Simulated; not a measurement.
Reaction (ligand exchange at the Si–C bond): `OCCC[SiH3]` + `O[CH2][ZnH]` → `[SiH3]O[CH2][ZnH]` + `CCCO`

Gas-phase electronic energies from the program, PBE0-D4/def2-TZVP geometries. CCSD(T)/CBS is the MP2 limit (def2-TZVPP, def2-QZVPP) plus CCSD(T) − MP2 in def2-TZVPP, frozen cores. DFT in def2-TZVPP. B3LYP here is the variant with VWN-RPA as its local correlation; programs differ in this. Scalar relativity is left out up to krypton. Each species was taken in one conformer, which may not be the lowest.

(1) Is it downhill or uphill in electronic energy at CCSD(T)/CBS, and by how much? (Best estimate.)

(2) What do these levels give: B3LYP-D4, PBE0, MP2/def2-TZVPP, HF/def2-QZVPP, SCS-MP2/def2-QZVPP, CCSD/CBS(def2)? (Estimate.)

Largest T1 diagnostic among the species: 0.014.

Answers

(1) The calculation gave: Downhill: ΔE = -1.09 eV.

(2) Computed: B3LYP-D4 -1.10, PBE0 -1.02, MP2/def2-TZVPP -1.13, HF/def2-QZVPP -1.36, SCS-MP2/def2-QZVPP -1.17, CCSD/CBS(def2) -1.12 eV.

From PBE to PBE0 (25 % exact exchange), in def2-TZVPP and without D4, ΔE moves by −0.05 eV. The D4 term adds +0.05 eV with B3LYP and +0.03 eV with PBE0; it sums over pairs of atoms, weighted by their polarisabilities, and B3LYP, whose exchange is more repulsive, gets the larger term. In def2-TZVPP, CCSD(T) changes the Hartree–Fock value by +0.24 eV (the triples alone add +0.03 eV) and MP2 by +0.22 eV.

Wall-clock times of runs on species here (7 to 15 atoms): PBE0-D4/def2-TZVPP single point (4 runs), 2.7 to 3.9 s each; PBE0-D4/def2-TZVP relaxation (4 runs), 17 to 27 s each; MP2/def2-QZVPP single point (2 runs), 24 to 39 s each; CCSD(T)/def2-TZVPP single point (2 runs), 83 s to 15 min each. They ran on 2 to 4 threads of Arm Neoverse V1 or Arm Neoverse V2 (where recorded). Some hosts were shared, and the program was a development build.
